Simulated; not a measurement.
The numbers below are computed, except where a source is named.
Species: the uranium ion U3+. Configuration: [Rn] 5f3 (the NIST ground configuration). Level of theory: Dirac Kohn-Sham, BLYP, spin-unpolarised, spherical densities, finite nucleus; open shells are shared between the two j in proportion to 2j + 1; Fermi nuclear charge, rms radius 5.8571 fm (a radial shooting solver on a logarithmic mesh with Libxc functionals).

Unscreened Slater integrals over Kohn-Sham orbitals (cm^-1). Large and small components are both included.

| integral | value |
|---|---|
| F0(5f7/2,5f7/2) | 139200 |
| F2(5f7/2,5f7/2) | 68356 |
| F4(5f7/2,5f7/2) | 44170 |
| F6(5f7/2,5f7/2) | 32239 |
| F0(5f7/2,5f5/2) | 140890 |
| F2(5f7/2,5f5/2) | 69220 |
| F4(5f7/2,5f5/2) | 44749 |
| G2(5f7/2,5f5/2) | 69151 |
| G4(5f7/2,5f5/2) | 44713 |
| G6(5f7/2,5f5/2) | 32646 |
| F0(5f7/2,6p3/2) | 117340 |
| F2(5f7/2,6p3/2) | 54086 |
| G2(5f7/2,6p3/2) | 38563 |
| G4(5f7/2,6p3/2) | 28069 |
| F0(5f7/2,6p1/2) | 127440 |
| G4(5f7/2,6p1/2) | 34810 |
| F0(5f5/2,5f5/2) | 142640 |
| F2(5f5/2,5f5/2) | 70159 |
| F4(5f5/2,5f5/2) | 45387 |
| F0(5f5/2,6p3/2) | 118240 |
| F2(5f5/2,6p3/2) | 53858 |
| G2(5f5/2,6p3/2) | 37519 |
| G4(5f5/2,6p3/2) | 27444 |
| F0(5f5/2,6p1/2) | 128600 |
| G2(5f5/2,6p1/2) | 48003 |
| F0(6p3/2,6p3/2) | 106680 |
| F2(6p3/2,6p3/2) | 58541 |
| F0(6p3/2,6p1/2) | 112870 |
| G2(6p3/2,6p1/2) | 58516 |
| F0(6p1/2,6p1/2) | 120850 |

The calculation behind this took 0.29 s on one thread (processor not recorded).
